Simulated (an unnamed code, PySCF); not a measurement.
Molecule: BPH3, charge -1, multiplicity 1. 
Coordinates optimised at B3LYP-D3(BJ)/def2-TZVP (unnamed code):
SMILES: [BH-]P
```xyz
5

B     -0.4366    -0.7697    -1.1062
H      0.3490    -1.7016    -1.1904
P      0.1375     0.3107     0.2871
H     -0.9201     1.0489     0.8672
H      0.6912    -0.1591     1.5470
```
Charge -1, spin multiplicity 1.

Total electronic energies in hartree. Frozen core in correlated methods unless marked; unrestricted references for open shells; no spin-orbit coupling. Non-relativistic. FCI takes restricted orbitals. Basis-set limits of correlation are two-point, X^-3; Hartree-Fock from the larger set.

```
level                                        program  energy (Eh)
------------------------------------  --------------  -----------
HF/cc-pVTZ                                   unnamed   -367.08088
HF-D4/def2-TZVPD                       PySCF + dftd4   -367.09732
RI-HF/cc-pV(T+d)Z                            unnamed   -367.08349
RI-HF/cc-pV(Q+d)Z                            unnamed   -367.09157
TPSS-D4/def2-TZVPD                     PySCF + dftd4   -367.99037
B97M-V/def2-TZVPD                            unnamed   -367.87610
BHLYP-D3(BJ)/def2-TZVPD              unnamed + dftd3   -367.92786
TPSSh/def2-TZVPD                               PySCF   -367.97517
r2SCANh-D4/def2-TZVPD                unnamed + dftd4   -367.89741
r2SCAN0-D4/def2-TZVPD                unnamed + dftd4   -367.89280
LC-wPBE-D4/def2-TZVPD                unnamed + dftd4   -367.81667
LC-wPBE/def2-TZVPD                           unnamed   -367.81254
MP2/def2-SVP                                 unnamed   -367.13873
MP2/def2-QZVPP                               unnamed   -367.39066
RI-MP2/aug-cc-pV(T+d)Z                       unnamed   -367.37477
RI-MP2/def2-QZVPP                            unnamed   -367.39049
SCS-MP2/cc-pV(D+d)Z                          unnamed   -367.28381
SCS-MP2/cc-pwCVTZ                            unnamed   -367.37250
CCSD(T)/aug-cc-pV(T+d)Z                      unnamed   -367.42596
CCSD(T)/cc-pV(T+d)Z                          unnamed   -367.41145
CCSD(T)/def2-TZVPP                           unnamed   -367.40910
FCI/STO-3G                                   unnamed   -362.78101
CCSD(T)/CBS(def2-TZVPPD,def2-QZVPPD)         unnamed    -367.4532
```

Totals of different functionals don't rank their quality; only differences between species are comparable.
